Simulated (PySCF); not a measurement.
A GIAO shielding run with PySCF (density fitting, non-relativistic, gas phase) on `CC[O][GaH2-][AsH3+]`, C₂H₁₀AsGaO:

```
{"job": {"kind": "nmr", "xc": "CAM-B3LYP", "basis": "pcSseg-1", "pop": false}, "charge": 0, "multiplicity": 1}
C      1.558184    -0.196393    -1.139541
C      1.589932     0.592267     0.157644
O      0.623661     0.248111     1.098214
Ga    -0.451386    -1.204028     1.271150
As    -2.378170     0.371901     0.118694
H      0.584381    -0.098464    -1.647174
H      2.334103     0.167381    -1.831424
H      1.737428    -1.268960    -0.966336
H      2.599095     0.489780     0.606614
H      1.480513     1.669815    -0.080582
H     -0.343447    -2.386906     0.245640
H     -1.063198    -1.273288     2.709962
H     -1.953911     0.954473    -1.211578
H     -3.856062     0.255498    -0.210195
H     -2.465469     1.687677     0.856245
```

Hardware: 1 thread of an x86-64 server CPU, shared host.

(1) How large is the calculation?

(2) How long does it take?

(3) And these other runs on the same molecule and hardware: GIAO shielding at PBE0/pcSseg-1; spin–spin coupling at B3LYP/pcJ-1 (pcSseg-1 on As, pcSseg-1 on Ga)?

Results:

(1) 94 electrons, 183 basis functions and 1102 auxiliary functions.

(2) 28 s of wall time, with 12 SCF cycles and 6 response iterations. Times on a shared host scatter by some tens of per cent.

(3) PBE0/pcSseg-1: 183 functions, 24 s; B3LYP/pcJ-1 (pcSseg-1 on As, pcSseg-1 on Ga): 263 functions, 60 s.
